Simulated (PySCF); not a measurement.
C4F5, charge +1, triplet, at a GFN2-xTB geometry of the parent state (a state made from the parent by changing its charge; the spin is typed, not shown lowest); SVWN5/STO-3G (PySCF).

The PySCF input:
```python
from pyscf import gto, scf, dft

mol = gto.M(
    atom='''
F     2.75303862    0.84141409    0.27355721
C     1.86621234   -0.12970003    0.44673461
F     2.38997822   -1.05521826    1.23957711
C     0.66828368   -0.14622884   -0.03593613
C    -0.54593179   -0.20717033   -0.61192545
F    -0.67920932   -0.79433365   -1.81482069
C    -1.71329410    0.29617516   -0.06241471
F    -2.89647638    0.23277077   -0.63157634
F    -1.75084455    0.89998307    1.10895717
''',
    basis='sto-3g',
    charge=1,
    spin=2,
    verbose=4,
)

mf = dft.ROKS(mol)
mf.xc = 'lda,vwn'
mf.kernel()
```

Problem. Predict the main parts of the log of this PySCF run.

Solution. 
```
PySCF version 2.14.0

[INPUT] verbose = 4
[INPUT] num. atoms = 9
[INPUT] num. electrons = 68
[INPUT] charge = 1
[INPUT] spin (= nelec alpha-beta = 2S) = 2
[INPUT] symmetry False subgroup None
[INPUT] Mole.unit = angstrom
[INPUT] Symbol           X                Y                Z      unit          X                Y                Z       unit  Magmom
[INPUT]  1 F      2.753038620000   0.841414090000   0.273557210000 AA    5.202489002151   1.590042187450   0.516948206300 Bohr   0.0
[INPUT]  2 C      1.866212340000  -0.129700030000   0.446734610000 AA    3.526630212884  -0.245097535048   0.844206063264 Bohr   0.0
[INPUT]  3 F      2.389978220000  -1.055218260000   1.239577110000 AA    4.516404279476  -1.994073513040   2.342461248180 Bohr   0.0
[INPUT]  4 C      0.668283680000  -0.146228840000  -0.035936130000 AA    1.262873128716  -0.276332459113  -0.067909443677 Bohr   0.0
[INPUT]  5 C     -0.545931790000  -0.207170330000  -0.611925450000 AA   -1.031661565794  -0.391495184836  -1.156371509151 Bohr   0.0
[INPUT]  6 F     -0.679209320000  -0.794333650000  -1.814820690000 AA   -1.283519596052  -1.501073050026  -3.429514069294 Bohr   0.0
[INPUT]  7 C     -1.713294100000   0.296175160000  -0.062414710000 AA   -3.237656619833   0.559689937299  -0.117946708044 Bohr   0.0
[INPUT]  8 F     -2.896476380000   0.232770770000  -0.631576340000 AA   -5.473547084472   0.439873005104  -1.193506309355 Bohr   0.0
[INPUT]  9 F     -1.750844550000   0.899983070000   1.108957170000 AA   -3.308616686187   1.700721519045   2.095625335173 Bohr   0.0

nuclear repulsion = 432.664813884241
number of shells = 27
number of NR pGTOs = 135
number of NR cGTOs = 45
basis = sto-3g
ecp = {}

******** <class 'pyscf.dft.roks.ROKS'> ********
method = ROKS
initial guess = minao
damping factor = 0
level_shift factor = 0
DIIS = <class 'pyscf.scf.diis.CDIIS'>
diis_start_cycle = 1
diis_space = 8
diis_damp = 0
SCF conv_tol = 1e-09
SCF conv_tol_grad = None
SCF max_cycles = 50
direct_scf = True
direct_scf_tol = 1e-13
num. doubly occ = 33  num. singly occ = 2
XC library pyscf.dft.libxc version 7.1.2
    S. Lehtola, C. Steigemann, M. J. T. Oliveira, and M. A. L. Marques,  SoftwareX 7, 1–5 (2018)
XC functionals = lda,vwn
    P. A. M. Dirac,  Math. Proc. Cambridge Philos. Soc. 26, 376 (1930)
    F. Bloch,  Z. Phys. 57, 545 (1929)
    S. H. Vosko, L. Wilk, and M. Nusair,  Can. J. Phys. 58, 1200 (1980)
radial grids:
    Treutler-Ahlrichs [JCP 102, 346 (1995); DOI:10.1063/1.469408] (M4) radial grids

becke partition: Becke, JCP 88, 2547 (1988); DOI:10.1063/1.454033
pruning grids: <function nwchem_prune>
grids dens level: 3
symmetrized grids: False
atomic radii adjust function: <function treutler_atomic_radii_adjust>
small_rho_cutoff = 0
Set gradient conv threshold to 3.16228e-05
tot grids = 127784
init E= -639.448227753195
  HOMO = -0.195255044843503  LUMO = -0.0614336536295568  gap/eV = 3.64147
cycle= 1 E= -637.274511218814  delta_E= 2.17  |g|= 0.851  |ddm|= 3.41
  HOMO = -0.275150182557774  LUMO = -0.256812733021883  gap/eV = 0.49899
cycle= 2 E= -635.105007854515  delta_E= 2.17  |g|=  2.7  |ddm|=  2.9
  HOMO = -0.264550893005225  LUMO = -0.188648454442568  gap/eV = 2.06541
cycle= 3 E= -637.26259255841  delta_E= -2.16  |g|= 0.807  |ddm|= 2.47

WARN: HOMO -0.206851602030259 >= LUMO -0.275209853250865

cycle= 4 E= -637.071828340525  delta_E= 0.191  |g|= 0.618  |ddm|= 2.45

WARN: HOMO -0.144407383339994 >= LUMO -0.380665019905717

cycle= 5 E= -637.07234059823  delta_E= -0.000512  |g|= 0.44  |ddm|= 2.97

WARN: HOMO -0.183608051254276 >= LUMO -0.283618829823641

cycle= 6 E= -637.210849537009  delta_E= -0.139  |g|= 0.411  |ddm|= 2.96

WARN: HOMO -0.130798152464328 >= LUMO -0.388878803125615

cycle= 7 E= -637.133073656154  delta_E= 0.0778  |g|= 0.345  |ddm|= 2.96

WARN: HOMO -0.180295583232038 >= LUMO -0.28019848643636

cycle= 8 E= -637.204308326094  delta_E= -0.0712  |g|= 0.416  |ddm|= 2.96
  HOMO = -0.280826016229938  LUMO = -0.179832764896543  gap/eV = 2.74817
cycle= 9 E= -637.480144923569  delta_E= -0.276  |g|= 0.249  |ddm|= 1.86
  HOMO = -0.278344773236749  LUMO = -0.181979310955386  gap/eV = 2.62224
cycle= 10 E= -637.512026152721  delta_E= -0.0319  |g|= 0.19  |ddm|= 1.43
  HOMO = -0.279530780819774  LUMO = -0.178704801598033  gap/eV = 2.74361
cycle= 11 E= -637.52422470545  delta_E= -0.0122  |g|= 0.116  |ddm|= 0.268
  HOMO = -0.283183610376824  LUMO = -0.182274342048797  gap/eV = 2.74588
cycle= 12 E= -637.526587894268  delta_E= -0.00236  |g|= 0.0865  |ddm|= 0.0789
  HOMO = -0.281571012372773  LUMO = -0.183120540094106  gap/eV = 2.67897
cycle= 13 E= -637.52738180038  delta_E= -0.000794  |g|= 0.0877  |ddm|= 0.0451
  HOMO = -0.283479951009429  LUMO = -0.181292753031066  gap/eV = 2.78066
cycle= 14 E= -637.525459630353  delta_E= 0.00192  |g|= 0.091  |ddm|= 0.0651
  HOMO = -0.283048457932214  LUMO = -0.181517141097205  gap/eV = 2.76281
cycle= 15 E= -637.526285862646  delta_E= -0.000826  |g|= 0.0856  |ddm|= 0.0326
  HOMO = -0.280523528996419  LUMO = -0.185396731876373  gap/eV = 2.58853
cycle= 16 E= -637.475249877827  delta_E= 0.051  |g|= 0.26  |ddm|= 1.41
  HOMO = -0.275757141943736  LUMO = -0.19338740928864  gap/eV = 2.24139
cycle= 17 E= -637.474130571428  delta_E= 0.00112  |g|= 0.253  |ddm|= 0.133
  HOMO = -0.277270951843685  LUMO = -0.191155651147459  gap/eV = 2.34332
cycle= 18 E= -637.471898305292  delta_E= 0.00223  |g|= 0.266  |ddm|= 0.114
  HOMO = -0.278913588079884  LUMO = -0.188553376977353  gap/eV = 2.45883
cycle= 19 E= -637.485344150928  delta_E= -0.0134  |g|= 0.22  |ddm|= 0.0794
  HOMO = -0.280389948681718  LUMO = -0.185640524956644  gap/eV = 2.57826
cycle= 20 E= -637.508174076168  delta_E= -0.0228  |g|= 0.168  |ddm|=  0.6
  HOMO = -0.281117342230015  LUMO = -0.185351342246553  gap/eV = 2.60593
cycle= 21 E= -637.528165585137  delta_E= -0.02  |g|= 0.0761  |ddm|= 1.36
  HOMO = -0.279824896540843  LUMO = -0.18349010664197  gap/eV = 2.62140
cycle= 22 E= -637.520166558882  delta_E= 0.008  |g|= 0.113  |ddm|= 1.39
  HOMO = -0.280460344322701  LUMO = -0.183905975435706  gap/eV = 2.62738
cycle= 23 E= -637.529050621749  delta_E= -0.00888  |g|= 0.074  |ddm|= 0.98
  HOMO = -0.280540092395467  LUMO = -0.182970391567907  gap/eV = 2.65501
cycle= 24 E= -637.532373177169  delta_E= -0.00332  |g|= 0.0264  |ddm|= 0.973
  HOMO = -0.280130689927263  LUMO = -0.184303879551542  gap/eV = 2.60758
cycle= 25 E= -637.5284254521  delta_E= 0.00395  |g|= 0.0772  |ddm|= 0.731
  HOMO = -0.279452788926735  LUMO = -0.185064314551361  gap/eV = 2.56844
cycle= 26 E= -637.531820297278  delta_E= -0.00339  |g|= 0.0473  |ddm|= 0.423
  HOMO = -0.279930396242758  LUMO = -0.184338758131733  gap/eV = 2.60118
cycle= 27 E= -637.530346794722  delta_E= 0.00147  |g|= 0.061  |ddm|= 0.802
  HOMO = -0.280150908744641  LUMO = -0.184248738644484  gap/eV = 2.60963
cycle= 28 E= -637.528445322548  delta_E= 0.0019  |g|= 0.0774  |ddm|= 0.45
  HOMO = -0.280105960017283  LUMO = -0.18438972880349  gap/eV = 2.60457
cycle= 29 E= -637.528494826626  delta_E= -4.95e-05  |g|= 0.077  |ddm|= 0.011
  HOMO = -0.280188015853883  LUMO = -0.184131523322312  gap/eV = 2.61383
cycle= 30 E= -637.528339502568  delta_E= 0.000155  |g|= 0.0774  |ddm|= 0.117
  HOMO = -0.280260838271025  LUMO = -0.184894044483403  gap/eV = 2.59506
cycle= 31 E= -637.532244722073  delta_E= -0.00391  |g|= 0.0299  |ddm|= 0.636
  HOMO = -0.279561906742817  LUMO = -0.184965082505871  gap/eV = 2.57411
cycle= 32 E= -637.532058070145  delta_E= 0.000187  |g|= 0.0305  |ddm|= 0.144
  HOMO = -0.28055330688158  LUMO = -0.184650128108538  gap/eV = 2.60966
cycle= 33 E= -637.52204937241  delta_E= 0.01  |g|= 0.112  |ddm|=  1.4
  HOMO = -0.279976589073244  LUMO = -0.184430569207944  gap/eV = 2.59994
cycle= 34 E= -637.531441410119  delta_E= -0.00939  |g|= 0.0489  |ddm|=  1.3
  HOMO = -0.279792622157815  LUMO = -0.184999674163729  gap/eV = 2.57945
cycle= 35 E= -637.526394017464  delta_E= 0.00505  |g|= 0.0826  |ddm|= 1.27
  HOMO = -0.280261516206507  LUMO = -0.184349448778049  gap/eV = 2.60990
cycle= 36 E= -637.53069096547  delta_E= -0.0043  |g|= 0.0551  |ddm|= 0.734
  HOMO = -0.279719564404785  LUMO = -0.185478528620898  gap/eV = 2.56443
cycle= 37 E= -637.519624051448  delta_E= 0.0111  |g|= 0.118  |ddm|= 0.882
  HOMO = -0.279577128192912  LUMO = -0.18566384534004  gap/eV = 2.55551
cycle= 38 E= -637.532722325932  delta_E= -0.0131  |g|= 0.0265  |ddm|= 0.687
  HOMO = -0.279880857715178  LUMO = -0.185072347313663  gap/eV = 2.57987
cycle= 39 E= -637.506715143921  delta_E= 0.026  |g|= 0.164  |ddm|= 0.926
  HOMO = -0.279266328553776  LUMO = -0.184664987060034  gap/eV = 2.57423
cycle= 40 E= -637.499620591055  delta_E= 0.00709  |g|= 0.183  |ddm|= 0.949
  HOMO = -0.279623627704374  LUMO = -0.185199816257762  gap/eV = 2.56940
cycle= 41 E= -637.520133601936  delta_E= -0.0205  |g|= 0.116  |ddm|= 1.15
  HOMO = -0.27971914876406  LUMO = -0.18540546415551  gap/eV = 2.56641
cycle= 42 E= -637.518835678307  delta_E= 0.0013  |g|= 0.121  |ddm|= 0.0394
  HOMO = -0.280230293796301  LUMO = -0.185037332736118  gap/eV = 2.59033
cycle= 43 E= -637.49226403199  delta_E= 0.0266  |g|= 0.202  |ddm|= 0.984
  HOMO = -0.27898919196029  LUMO = -0.185384658353423  gap/eV = 2.54711
cycle= 44 E= -637.507307256202  delta_E= -0.015  |g|= 0.16  |ddm|= 0.417
  HOMO = -0.280371243343367  LUMO = -0.183113504052999  gap/eV = 2.64652
cycle= 45 E= -637.523484812616  delta_E= -0.0162  |g|=  0.1  |ddm|= 0.341
  HOMO = -0.27897997158315  LUMO = -0.185414919983408  gap/eV = 2.54603
cycle= 46 E= -637.518753239443  delta_E= 0.00473  |g|= 0.121  |ddm|= 0.124
  HOMO = -0.278474534962933  LUMO = -0.184118686949061  gap/eV = 2.56755
cycle= 47 E= -637.523948510984  delta_E= -0.0052  |g|= 0.123  |ddm|=  1.2
  HOMO = -0.280869270915804  LUMO = -0.183299585906225  gap/eV = 2.65501
cycle= 48 E= -637.528057996446  delta_E= -0.00411  |g|= 0.082  |ddm|= 0.288
  HOMO = -0.280169699397986  LUMO = -0.184289979604495  gap/eV = 2.60902
cycle= 49 E= -637.501315737268  delta_E= 0.0267  |g|= 0.174  |ddm|= 1.38
  HOMO = -0.280082983173656  LUMO = -0.184321360635049  gap/eV = 2.60581
cycle= 50 E= -637.500931261078  delta_E= 0.000384  |g|= 0.175  |ddm|= 0.00805
SCF not converged.
SCF energy = -637.500931261078
```

Convergence was not reached.
